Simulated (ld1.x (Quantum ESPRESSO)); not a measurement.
## boron (B) TM: all-electron and pseudo phase curves

* Element: boron
* Generator: ld1.x (Quantum ESPRESSO) 7.5
* Type: norm-conserving Troullier–Martins (Kleinman–Bylander form)
* Functional: PBE
* Relativity: scalar-relativistic
* Frozen core: [He]
* Valence charge: 3
* Reference configuration: 2s1.5 2p1.5
* Partial waves: 2p (bound): rc 3.60 bohr; 3d channel at 0.1 Ry: rc 3.70 bohr; 2s (bound): rc 1.15 bohr
* Local potential: the s channel
* Core correction: none

The phase is arctan(r·u′/u) with u = r·R(r), unwrapped; energies in Ry, scanned from -3 to 5 Ry. A pole is an energy at which the radial function vanishes at the test radius. The pseudo phase is shifted by a multiple of π to meet the all-electron one at the reference energy, and phase errors are pseudo minus all-electron; the curves can meet again beyond the range given. Levels narrower than the energy grid can be missing from the lists of poles.

| channel | radius (bohr) | reference energy (Ry) | poles, all-electron | poles, pseudo | unbroken range about the reference energy with phases within 0.05 rad | phase error 1 Ry above the reference energy (rad) |
| --- | --- | --- | --- | --- | --- | --- |
| s | 3.99 | -0.71 | -0.64, 1.67 | -0.64, 1.65 | below 3.0 | -0.004 |
| p | 3.99 | -0.28 | -0.17, 1.79 | -0.16, 2.10 | below 0.4 | +0.368 |
| d | 3.99 | 0.10 | 1.27, 3.92 | 1.28, 4.03 | below 2.0 | +0.004 |

Phases in the s channel:

```
E (Ry)  all-electron  pseudo
 -3.00         1.419   1.419
 -2.76         1.412   1.412
 -2.52         1.403   1.403
 -2.28         1.393   1.393
 -2.04         1.381   1.381
 -1.80         1.365   1.365
 -1.56         1.344   1.344
 -1.32         1.312   1.312
 -1.08         1.250   1.250
 -0.84         0.942   0.942
 -0.60        -1.650  -1.650
 -0.36        -1.821  -1.821
 -0.12        -1.941  -1.941
  0.12        -2.142  -2.144
  0.36        -2.700  -2.707
  0.60        -3.845  -3.855
  0.84        -4.354  -4.359
  1.08        -4.537  -4.540
  1.32        -4.630  -4.633
  1.56        -4.691  -4.693
  1.80        -4.737  -4.740
  2.04        -4.780  -4.784
  2.28        -4.826  -4.832
  2.52        -4.884  -4.894
  2.76        -4.976  -4.996
  3.00        -5.168  -5.230
  3.24        -5.824  -6.107
  3.48        -7.105  -7.253
  3.72        -7.511  -7.559
  3.96        -7.650  -7.675
  4.20        -7.721  -7.737
  4.44        -7.765  -7.778
  4.68        -7.796  -7.807
  4.92        -7.820  -7.831
```

The run behind this took 0.75 s on one thread (processor not recorded).
